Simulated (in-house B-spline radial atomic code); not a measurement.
Removing one electron from Og54+

Closed shell [Kr] 4d10 4f14 5s2 (5p1/2)2. Computed with an all-electron radial atomic-structure program (B-spline basis): Koopmans values of Dirac-Hartree-Fock plus a diagonal self-energy, in second order or with its direct term screened (direct RPA, with the hole-particle interaction, or full time-dependent Hartree-Fock), linearised in energy; no-pair Dirac-Coulomb Hamiltonian, finite nucleus. Shifts add to the Koopmans value (the ΔSCF shift is orbital relaxation alone); the final value takes TDHF screening with Breit and QED.

The shells are closed in jj coupling only; the real ground state mixes other jj configurations.

The configuration is carried over from the isoelectronic series.

Command:
```bash
python run_mb.py task.json out
```
Settings (nuclear radius in fm, box in bohr, cutoff in hartree; a minus after a letter marks j = l - 1/2):
```
basis_form          2
Z                   118
core_configuration  [Kr] 4d10 4f14 5s2 5p-2
rms_radius          6.13519
mass_number         295
speed_of_light      137.036
box_radius          2.405
lmax                7
intervals           55
virtual_cutoff      55696.0
```

Cost of the run: 85 s on 1 thread of Intel(R) Xeon(R) Platinum 8488C, on a shared host.

Energies in eV:

```tsv
subshell	Koopmans	ΔSCF shift	second order	direct RPA	hole-particle	TDHF	Breit + QED	final
5p1/2	2876.69	-0.814	?	?	?	?	?	?
5s1/2	3002.95	-0.809	0.913	1.069	1.004	1.010	-7.442	2996.52
```

Q: What does the self-energy do to 5p1/2?

A: It shifts the removal energy by 1.308 eV in second order, 1.343 with direct RPA, 1.343 with the hole-particle term and 1.355 with TDHF screening (quasi-particle weight 0.998); Breit and QED add -7.694 eV. The final value is 2870.35 eV.
